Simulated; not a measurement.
Reactions of C2H8BN (`BNCC`).

Program: an electronic-structure code. Geometries: PBE0-D4/def2-TZVP. ΔE: electronic, gas phase. CBS: MP2 limit from def2 TZ/QZ plus the TZ coupled-cluster correction, frozen cores. This one scheme is used for every species, atoms too. No spin–orbit coupling; open shells (•) take unrestricted orbitals. Spin–orbit coupling would lower the free atoms: a little for B, C. One conformer a species, not always the lowest.

Task: Order these by ΔE at CCSD(T)/CBS, lowest first. (Estimate.)
A. `BNCC` + `[SiH3]S` → `BS[SiH3]` + `CCN`
B. `BNCC` + `OB(O)S` → `CCSB(O)O` + `BN`
C. `BNCC` → B• + 2 C• + 8 H• + N•
D. `BNCC` + `C[Si](O)(F)Cl` → `CCO[Si](C)(F)Cl` + `BN`
E. `BNCC` + `CN[SiH3]` → `BN(C)[SiH3]` + `CCN`
F. `BNCC` → `CBNC`
G. `BNCC` + H• → `B[N]CC`• + H₂

Result: F (-8.4 kcal/mol), B (-5.6 kcal/mol), E (+2.0 kcal/mol), D (+4.4 kcal/mol), G (+6.7 kcal/mol), A (+15.3 kcal/mol), C (+1083.9 kcal/mol).

Largest T1 diagnostic: 0.021, for `B[N]CC`•.

Wall times of runs on species here: PBE0-D4/def2-TZVP vibrational analysis (12 runs), 0.15 s to 3.8 min each. They ran on 2 to 4 threads of Arm Neoverse V1 or Intel Xeon Platinum 8488C (where recorded). Some shared hosts; development build.
